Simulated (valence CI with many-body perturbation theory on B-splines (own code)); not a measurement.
# Ladder of approximations for No XCVI

Computed by valence CI with perturbative core correlation (CI+MBPT): five valence electrons over a frozen Dirac-Fock core [He], a basis of 9 s, 9 p, 8 d, 6 f, 3 g, 1 h functions for each j, with the one-electron correlation potential Σ1, the two-electron term Σ2, the three-electron term Σ3, Breit, model QED; selected CI, second order for the rest (own B-spline code, finite nucleus).

No measured spectrum was set against this ion. As an estimate, large intervals hold to a few tenths of a per cent, small ones and those within an open d or f shell to about a per cent. Among the levels kept, up to 1500 cm⁻¹ of a level comes from second order outside the variational space, and about a tenth of that is noise between levels of different J, which matters for small intervals.

Each rung adds one term. CI alone is the Dirac-Coulomb CI over the frozen core; QED comes last and gives the full result, which names the levels. Energies are above (2s^2 2p1/2^2 2p3/2) J=3/2 on the same rung, in eV.

Levels are named by their leading jj configuration (3d3/2^4 stands for four electrons in 3d with j = 3/2), which in mixed levels can hold well under half, so a name can repeat and another be missing. Letters in brackets count levels of one name in rising energy.

```
                             Level  CI alone   + Σ1   + Σ2   + Σ3  + Breit   Full
        (2s^2 2p1/2 2p3/2^2) J=3/2      6758   6759   6759   6759     6675   6676
        (2s^2 2p1/2 2p3/2^2) J=5/2      6803   6804   6804   6804     6693   6693
        (2s^2 2p1/2 2p3/2^2) J=1/2      6863   6863   6864   6863     6788   6789
        (2s 2p1/2^2 2p3/2^2) J=5/2      7365   7365   7364   7364     7322   7265
        (2s 2p1/2^2 2p3/2^2) J=1/2      7507   7507   7507   7506     7495   7438
        (2s 2p1/2^2 2p3/2^2) J=3/2      7526   7526   7525   7524     7498   7440
              (2s^2 2p3/2^3) J=3/2     13658  13659  13659  13659    13499  13500
      (2s 2p1/2 2p3/2^3) J=3/2 [a]     14162  14163  14163  14162    14057  14001
          (2s 2p1/2 2p3/2^3) J=5/2     14236  14237  14237  14236    14098  14042
          (2s 2p1/2 2p3/2^3) J=1/2     14329  14329  14329  14328    14224  14167
      (2s 2p1/2 2p3/2^3) J=3/2 [b]     14343  14344  14343  14343    14224  14167
           (2p1/2^2 2p3/2^3) J=3/2     14983  14983  14982  14981    14932  14819
           (2s^2 2p1/2^2 3s) J=1/2     16289  16289  16290  16290    16273  16281
        (2s^2 2p1/2^2 3p1/2) J=1/2     16468  16468  16468  16468    16470  16460
        (2s^2 2p1/2^2 3p3/2) J=3/2     18476  18477  18477  18476    18453  18445
        (2s^2 2p1/2^2 3d3/2) J=3/2     18609  18609  18610  18609    18587  18575
        (2s^2 2p1/2^2 3d5/2) J=5/2     19060  19060  19061  19060    19028  19017
                (2s 2p3/2^4) J=1/2     21138  21139  21139  21138    20961  20905
             (2p1/2 2p3/2^4) J=1/2     21805  21805  21805  21804    21672  21558
   (2s^2 2p1/2 2p3/2 3s) J=3/2 [a]     23097  23098  23098  23097    22991  23000
       (2s^2 2p1/2 2p3/2 3s) J=5/2     23136  23136  23137  23136    23006  23014
       (2s^2 2p1/2 2p3/2 3s) J=1/2     23113  23114  23114  23114    23007  23015
   (2s^2 2p1/2 2p3/2 3s) J=3/2 [b]     23144  23145  23146  23145    23019  23027
    (2s^2 2p1/2 2p3/2 3p1/2) J=1/2     23269  23270  23270  23270    23181  23172
(2s^2 2p1/2 2p3/2 3p1/2) J=3/2 [a]     23283  23283  23283  23283    23185  23177
    (2s^2 2p1/2 2p3/2 3p1/2) J=5/2     23311  23311  23312  23311    23193  23185
(2s^2 2p1/2 2p3/2 3p1/2) J=3/2 [b]     23380  23381  23381  23381    23283  23274
       (2s 2p1/2^2 2p3/2 3s) J=5/2     23639  23640  23639  23639    23579  23529
   (2s 2p1/2^2 2p3/2 3s) J=3/2 [a]     23685  23685  23685  23684    23628  23579
       (2s 2p1/2^2 2p3/2 3s) J=1/2     23782  23782  23782  23781    23734  23685
   (2s 2p1/2^2 2p3/2 3s) J=3/2 [b]     23800  23800  23800  23799    23754  23704
```

Problem. How does the ionisation energy move along the ladder, and which term matters most?

Solution. CI alone 33241, + Σ1 33242, + Σ2 33242, + Σ3 33242, + Breit 33208, + QED 33196 eV. The largest step is Breit, -34 eV. NIST lists 33200 ± 400 eV (theoretical).

Time and hardware: the calculation behind this took 2.4 min on one thread of Arm Neoverse V2. The host was shared, so the time is rough.
